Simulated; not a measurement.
Values are calculated unless marked as measured or tabulated.
Species: Np3+. Configuration: [Xe] 4f14 5d10 5f4 6p6 6d2 (not the ground configuration). Code: a radial shooting solver on a logarithmic mesh with Libxc functionals. Model: scalar-relativistic Kohn-Sham, r2SCAN, spin-unpolarised, spherical densities, finite nucleus; meta-GGA in the generalised Kohn-Sham scheme; Fermi nuclear charge, rms radius 5.7436 fm.

Normalised radial functions P(r) = r R(r), r in bohr:

```
   r/bohr * 6s, o 6d (the largest magnitude, 0.945, reaches the edge; | marks zero, & curves that meet)
0.0007442                             o *
 0.001193                             o *
 0.001928                             o  *
 0.003091                             o   *
 0.004996                             o   *
 0.008073                             o  *
  0.01294                             o*
  0.02092                          *  |o
  0.03353                       *     | o
  0.05419                           * |   o
  0.08688                             |    o*
   0.1404                             |o  *
   0.2269                  *    o     |
   0.3638                          o  | *
   0.5879                             |         o    *
   0.9425            *                |   o
    1.523  *         o                |
    2.442         o           *       |
    3.946                     o       *
    6.378                            o*
    10.22                             &
```

6s (empty): eigenvalue -79.453 eV, 5 radial nodes at r = 0.0151, 0.0622, 0.160, 0.352, 0.763 bohr, <r> = 1.42 bohr, 90 % of the charge inside 2.01 bohr. 6d: eigenvalue -25.208 eV, 3 radial nodes at r = 0.153, 0.406, 1.03 bohr, <r> = 2.35 bohr, 90 % of the charge inside 3.43 bohr.

Run time: the calculation behind this took 0.16 s (wall time) on one thread (processor not recorded).
